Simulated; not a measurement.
isotetrasilane (H$_{10}$Si$_{4}$), singlet, geometry from GFN2-xTB. Base run: R2SCAN/STO-3G run with an electronic-structure code.

The input:
Input:
```yaml
crystal:
  periodic: [false, false, false]
  atoms:
    - {symbol: Si, position_ang: [-0.01394313, 2.09614472, -0.79913652]}
    - {symbol: Si, position_ang: [0.04558500, 0.14517732, 0.46898895]}
    - {symbol: Si, position_ang: [1.91744944, -1.16426879, 0.02240857]}
    - {symbol: Si, position_ang: [-1.94350764, -1.05927062, 0.36518505]}
    - {symbol: H, position_ang: [1.20137455, 2.90488590, -0.67825699]}
    - {symbol: H, position_ang: [-0.16176468, 1.78520261, -2.22362805]}
    - {symbol: H, position_ang: [-1.12917524, 2.98053605, -0.45309522]}
    - {symbol: H, position_ang: [0.18280575, 0.58219256, 1.88074744]}
    - {symbol: H, position_ang: [3.18280585, -0.44523778, 0.18824825]}
    - {symbol: H, position_ang: [1.89596136, -1.64599453, -1.36149566]}
    - {symbol: H, position_ang: [2.00972012, -2.35449961, 0.87123596]}
    - {symbol: H, position_ang: [-1.95871071, -2.23300110, 1.24140469]}
    - {symbol: H, position_ang: [-3.12199303, -0.26661890, 0.72371910]}
    - {symbol: H, position_ang: [-2.17919530, -1.55642221, -0.99312418]}
basis:
  gaussian:
    orbitals: STO-3G
hamiltonian:
  xc: r2scan
```

The base run was repeated with changes; each row names its change, and settings that it needs were set with it.

```csv
change,ΔE vs base (eV),<S^2>
base,0.00,0.000
charge = -1; multiplicity = 2,6.93,0.752
charge = 1; multiplicity = 4,16.10,3.753
charge = 1; multiplicity = 2,8.02,0.752
charge = 0; multiplicity = 3,8.59,2.003
charge = 0; multiplicity = 5,17.80,6.007
charge = 2; multiplicity = 1,22.15,0.000
reference = unrestricted,0.00,0.000
```

All states are at the same geometry, so the differences are vertical. Another spin state of an ion may lie lower. Anions depend strongly on diffuse functions, and one that lies above the neutral species isn't bound at this level. A row whose <S^2> is well above S(S+1) is a mixture of spin states.
